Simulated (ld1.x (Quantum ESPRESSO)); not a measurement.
**How hard is this polonium (Po) RRKJ potential?**

- Element: polonium (Po)
- Generator: ld1.x (Quantum ESPRESSO) 7.5
- Type: norm-conserving RRKJ (Kleinman–Bylander form)
- Functional: PBE
- Relativity: scalar-relativistic
- Frozen core: [Xe] 4f14
- Valence charge: 16
- Reference configuration: 5d10 6s2 6p4
- Partial waves: 6p (bound): rc 1.95 bohr; 5d (bound): rc 1.00 bohr; 6s (bound): rc 1.60 bohr
- Local potential: the s channel
- Core correction: none

The pseudo-atom Hamiltonian at the reference potential is diagonalised in spherical Bessel functions j_l(qr) that vanish at 20 bohr, with q² up to the cutoff. All-electron valence levels (Ry): 6p -0.4132, 5d -2.4423, 6s -1.2430.

How do the lowest levels (Ry) of each channel move with the cutoff, and are there ghosts?

```json
{"cutoff (Ry)": "8", "p #1": "-0.3978", "p #2": "0.0245", "d #1": "-0.2076", "d #2": "0.0650", "s #1": "-1.1794", "f #1": "0.1110", "f #2": "0.2313", "Σ f·Δε (mRy)": "22538.4"}
{"cutoff (Ry)": "25", "p #1": "-0.4130", "p #2": "0.0236", "d #1": "-1.7858", "d #2": "0.0550", "s #1": "-1.2281", "f #1": "0.1110", "f #2": "0.2313", "Σ f·Δε (mRy)": "6598.1"}
{"cutoff (Ry)": "50", "p #1": "-0.4132", "p #2": "0.0235", "d #1": "-2.3806", "d #2": "0.0538", "s #1": "-1.2404", "f #1": "0.1110", "f #2": "0.2313", "Σ f·Δε (mRy)": "624.4"}
{"cutoff (Ry)": "100", "p #1": "-0.4132", "p #2": "0.0235", "d #1": "-2.4170", "d #2": "0.0537", "s #1": "-1.2428", "f #1": "0.1110", "f #2": "0.2313", "Σ f·Δε (mRy)": "255.2"}
{"cutoff (Ry)": "180", "p #1": "-0.4132", "p #2": "0.0235", "d #1": "-2.4421", "d #2": "0.0537", "s #1": "-1.2430", "f #1": "0.1110", "f #2": "0.2313", "Σ f·Δε (mRy)": "4.0"}
{"cutoff (Ry)": "400", "p #1": "-0.4132", "p #2": "0.0235", "d #1": "-2.4425", "d #2": "0.0537", "s #1": "-1.2430", "f #1": "0.1110", "f #2": "0.2313", "Σ f·Δε (mRy)": "0.0"}
```

Result: no extra level below or beside the all-electron valence levels (p, d, s, f tested); 10 mRy is reached at 180 Ry and 1 mRy at 300 Ry.

Run time: the calculation behind this needed 2.9 s (wall time) on one thread (processor not recorded).
